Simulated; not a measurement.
Compare A (`BC(C=O)[SiH2]Cl`) with its isomer B (`C=C(O)B([SiH3])Cl`).

Gas-phase electronic energies from the program, PBE0-D4/def2-TZVP geometries. CCSD(T)/CBS adds triple-zeta CCSD(T) − MP2 to the extrapolated MP2 energy (def2 sets, frozen cores). DFT in def2-TZVPP. B3LYP here is the variant with VWN-RPA as its local correlation; programs differ in this. One conformer a species, not always the lowest.

A:

Z-matrix (Å, degrees):
```
C
C 1 1.500
B 1 1.547 2 116.1
Si 1 1.898 2 107.9 3 -117.8
H 1 1.098 2 112.2 3 131.0
O 2 1.200 1 124.2 3 49.8
H 2 1.110 1 115.0 3 -130.3
H 3 1.196 1 119.1 2 163.4
H 3 1.192 1 120.4 2 -18.5
Cl 4 2.053 1 107.9 2 -54.8
H 4 1.479 1 109.1 2 -171.8
H 4 1.476 1 111.5 2 64.0
```

B:

Z-matrix (Å, degrees):
```
Si
B 1 2.022
H 1 1.489 2 109.9
H 1 1.487 2 111.5 3 120.5
H 1 1.489 2 109.9 3 -118.9
C 2 1.555 1 120.8 3 59.5
Cl 2 1.750 1 119.8 3 -120.5
O 6 1.364 2 112.5 1 0.3
C 6 1.338 2 124.0 1 -179.6
H 8 0.963 6 110.0 2 -179.9
H 9 1.087 6 122.5 2 179.9
H 9 1.081 6 119.8 2 -0.1
```

Q: Which isomer does CCSD(T)/CBS put lower? Give the gap. (Estimate.)

A: Computed: A, by 50.9 kJ/mol.

Q: Give E(B) − E(A) in kJ/mol with HF/def2-TZVPP, ωB97M-V, PBE-D4, PBE0-D4, MP2/def2-TZVPP, B3LYP, B3LYP-D4. (Estimate.)

A: Computed: HF/def2-TZVPP 72.9, ωB97M-V 58.0, PBE-D4 36.9, PBE0-D4 45.0, MP2/def2-TZVPP 62.5, B3LYP 46.0, B3LYP-D4 48.0. None reverses the order clearly.

Largest T1 diagnostic: 0.014.

In def2-TZVPP, CCSD(T) changes the Hartree–Fock value by −21.6 kJ/mol (the triples alone add −3.7 kJ/mol) and MP2 changes it by −10.4 kJ/mol. From PBE to PBE0 (25 % exact exchange), in def2-TZVPP and without D4, E(B) − E(A) moves by +8.4 kJ/mol.

Wall-clock times of runs on species here (12 atoms): PBE-D4/def2-TZVPP single point (2 runs), 3.1 to 3.9 s each; PBE0-D4/def2-TZVPP single point (2 runs), 4.1 to 5 s each; B3LYP-D4/def2-TZVPP single point (2 runs), 6.5 to 8.5 s each; wB97M-V/def2-TZVPP single point (2 runs), 15 to 19 s each; PBE0-D4/def2-TZVP relaxation (2 runs), 40 to 72 s each; CCSD(T)/def2-TZVPP single point (2 runs), 5.1 to 6.5 min each. They ran on 4 threads of Arm Neoverse V1 or Arm Neoverse V2. The hosts were shared, so the times are rough. The program was a development build.
